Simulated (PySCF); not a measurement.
# Rn(48+): ionisation energy

Rn(48+) [Kr] 4d2 [4d3/2^2, M_J = 2] → Rn(49+) [Kr] 4d1 [4d3/2^1, M_J = 3/2], as a difference of total energies. All numbers are calculated (PySCF 2.14, the two-component X2C-1e Hamiltonian, in an even-tempered Gaussian basis (16 s from 6.8 bohr⁻², ratio 2.8; 14 p from 8.9 bohr⁻², ratio 2.8; 9 d from 8.9 bohr⁻², ratio 2.8; 3 f from 32 bohr⁻², ratio 3)). Correlated levels: [Ar] 3d10 frozen; the 90 highest virtual spinors dropped. "Screened" scales the spin-orbit matrix elements by Boettger's factors to mimic the two-electron term; Breit and QED terms are absent.

```csv
method,ionisation energy (eV)
GHF (spin-free),2585.3
GMP2 (spin-free),2585.2
GHF (screened spin-orbit),2608.5
GMP2 (screened spin-orbit),2608.4
```

Breit and QED terms and the two-electron picture change are absent.

The spin-free rows relax to the high-spin LS determinant and lack the spin-orbit shift.

The labels give the starting determinants; with spin-orbit coupling the two ends relaxed to ⟨J²⟩ = 6.01, ⟨L²⟩ = 10.19, ⟨S²⟩ = 1.63 and ⟨J²⟩ = 3.75, ⟨L²⟩ = 6.16, ⟨S²⟩ = 0.91.

For comparison: 2606 ± 4 eV (theoretical estimate listed by NIST; NIST Atomic Spectra Database, ionization energies).
